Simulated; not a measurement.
As(NMe2)3 (C₆H₁₈AsN₃). The state is a triplet with charge 0. Geometry r2SCAN-D4/def2-SVP, that of the neutral singlet; atoms count from 1.

```xyz
28

As   -0.337   -0.233    0.997
N     0.244    1.504    0.688
C     0.871    2.184    1.798
C     0.656    1.984   -0.611
H     1.982    2.119    1.782
H     0.524    1.756    2.753
H     0.609    3.260    1.798
H     0.122    1.433   -1.399
H     0.411    3.059   -0.721
H     1.749    1.876   -0.783
N    -1.511   -0.239   -0.477
C    -2.064   -1.539   -0.809
C    -2.535    0.790   -0.450
H    -2.899   -1.847   -0.139
H    -1.282   -2.310   -0.756
H    -2.464   -1.522   -1.840
H    -2.102    1.748   -0.131
H    -2.957    0.920   -1.464
H    -3.384    0.549    0.229
N     0.858   -1.415    0.207
C     1.788   -2.081    1.090
C     1.309   -1.307   -1.160
H     1.962   -3.126    0.762
H     1.383   -2.117    2.115
H     2.782   -1.583    1.135
H     0.545   -0.800   -1.767
H     2.265   -0.748   -1.256
H     1.474   -2.314   -1.592
```

At PBE0-D4/def2-TZVP a singlet of charge 0 lies 4.50 eV below the triplet at the same geometry.

Problem. Estimate the Mulliken populations from the PBE0/def2-TZVP orbitals of the program.

Solution. 
| atom | charge (e) | spin (α − β) |
| --- | --- | --- |
| As1 | -0.03 | 1.21 |
| N2 | -0.20 | 0.02 |
| C3 | -0.26 | -0.04 |
| C4 | -0.29 | 0.01 |
| H5 | 0.09 | 0.02 |
| H6 | 0.11 | 0.03 |
| H7 | 0.10 | 0.01 |
| H8 | 0.13 | 0.00 |
| H9 | 0.12 | 0.01 |
| H10 | 0.11 | 0.01 |
| N11 | -0.01 | 0.54 |
| C12 | -0.30 | -0.04 |
| C13 | -0.31 | -0.04 |
| H14 | 0.12 | 0.08 |
| H15 | 0.17 | 0.00 |
| H16 | 0.14 | 0.03 |
| H17 | 0.17 | 0.00 |
| H18 | 0.14 | 0.02 |
| H19 | 0.12 | 0.08 |
| N20 | -0.21 | 0.00 |
| C21 | -0.25 | -0.04 |
| C22 | -0.29 | 0.01 |
| H23 | 0.10 | 0.01 |
| H24 | 0.10 | 0.03 |
| H25 | 0.09 | 0.02 |
| H26 | 0.13 | 0.00 |
| H27 | 0.11 | 0.01 |
| H28 | 0.12 | 0.01 |
Mulliken values depend strongly on the basis.

Problem. Where does the spin sit?

Solution. Summed by element: As 1.21, N 0.56, C -0.13, H 0.35, of 2 unpaired in all. Largest on single atoms: As1 1.21, N11 0.54, H19 0.08.

Problem. And the Mayer bond orders between heavy atoms (over 0.3)?

Solution. As1–N2 0.84 (1.86 Å); As1–N11 0.56 (1.88 Å); As1–N20 0.84 (1.86 Å); N2–C3 1.00 (1.44 Å); N2–C4 0.96 (1.44 Å); N11–C12 0.97 (1.45 Å); N11–C13 0.97 (1.45 Å); N20–C21 1.00 (1.45 Å); N20–C22 0.96 (1.44 Å).
